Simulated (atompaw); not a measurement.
# Building the PAW (atompaw) potential for Re (Z = 75) (PBE, scalar-relativistic).

```json
{
 "Element": "rhenium (Re)",
 "Generator": "atompaw 4.2.0.5",
 "Type": "PAW",
 "Functional": "PBE",
 "Relativity": "scalar-relativistic",
 "Frozen core": "[Kr] 4d10 4f14",
 "Valence charge": "15",
 "Reference configuration": "5s2 5p6 5d5 6s0 6p0 (charge +2)",
 "Partial waves": "5s (bound): rc 1.85 bohr; 6s (bound, empty): rc 2.30 bohr; 5p (bound): rc 2.15 bohr; 6p (bound, empty): rc 2.30 bohr; 5d (bound): rc 2.15 bohr; 5d channel at 2.45 Ry: rc 2.15 bohr",
 "Local potential": "bessel scheme, radius 1.80 bohr",
 "Core correction": "smooth core density matched at 1.40 bohr",
 "Augmentation charge": "sinc compensation charge, radius 1.95 bohr; PAW radius 2.30 bohr; waves and projectors: custom polynom vanderbiltortho"
}
```

Question: Estimate the cutoffs (Ry, on a coarse ladder) from which the occupation-weighted sum of valence levels, in a spherical-Bessel basis at the reference potential, stays within 10 and 1 mRy of its value at 400 Ry.

Answer: 30 Ry and 45 Ry.

Question: Does the potential have ghost states?

Answer: No extra level below or beside the all-electron valence levels (s, p, d, f tested).

Question: Is the overlap operator S = 1 + Σ q|β⟩⟨β| positive definite (Bessel basis up to 400 Ry)?

Answer: Yes: its lowest eigenvalue is 0.57 (s channel).

The atompaw run behind this took 11 s of wall time on one thread (processor not recorded).
